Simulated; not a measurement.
Values are calculated unless marked as measured or tabulated.
Am29+, configuration [Kr] 4d10 4f14 5s2 5p3 7f1 (not the ground configuration).

Code: a radial shooting solver on a logarithmic mesh with Libxc functionals. Model: Dirac Kohn-Sham, PBE, spin-unpolarised, spherical densities, finite nucleus; open shells are shared between the two j in proportion to 2j + 1; Fermi nuclear charge, rms radius 5.9048 fm.

Energy parts (Ry):
| part | energy |
|---|---|
| total | -60230.8495 |
| kinetic | 75132.5964 |
| electron-nucleus | -152552.7392 |
| Hartree | 18138.2884 |
| exchange-correlation | -948.9951 |

Orbitals (lengths in bohr, moments of r in powers of bohr):
orbital,occ.,eigenvalue (Ry),<r>,<r^4>,small-component weight
1s1/2,2,-9256.111,0.01302,1.653e-07,1.37e-01
2s1/2,2,-1800.598,0.05378,0.00002201,3.26e-02
2p1/2,2,-1742.679,0.04332,0.00001243,3.28e-02
2p3/2,4,-1412.180,0.05396,0.00002479,2.73e-02
3s1/2,2,-504.2014,0.1401,0.0007781,1.13e-02
3p1/2,2,-477.3713,0.1312,0.0006538,1.12e-02
3p3/2,4,-400.3625,0.1502,0.001079,9.64e-03
3d3/2,4,-357.6475,0.1292,0.0006751,9.53e-03
3d5/2,6,-342.2719,0.1348,0.0007777,9.14e-03
4s1/2,2,-173.9891,0.3018,0.01512,4.19e-03
4p1/2,2,-161.6517,0.2991,0.01514,4.10e-03
4p3/2,4,-140.8848,0.3350,0.02340,3.50e-03
4d3/2,4,-121.1804,0.3289,0.02348,3.29e-03
4d5/2,6,-117.3455,0.3392,0.02634,3.15e-03
4f5/2,6,-91.46680,0.3213,0.02423,2.83e-03
4f7/2,8,-90.41149,0.3261,0.02551,2.77e-03
5s1/2,2,-79.93243,0.5847,0.1969,1.64e-03
5p1/2,1,-74.63691,0.5962,0.2162,1.57e-03
5p3/2,2,-68.19046,0.6502,0.3032,1.40e-03
7f5/2,0.428571,-22.07631,1.818,18.44,3.98e-04
7f7/2,0.571429,-21.98665,1.826,18.75,3.96e-04

The highest occupied level is 7f7/2 at -299.14 eV. The electron density at the nucleus is 7.884e+06 e/bohr^3. Summed over all electrons, <r^2> = 10.18 bohr^2, which gives a Langevin (diamagnetic) susceptibility term of -8.06 x 10^-6 cm^3/mol.

Time and hardware: the run behind this took 0.14 s on one thread (processor not recorded).
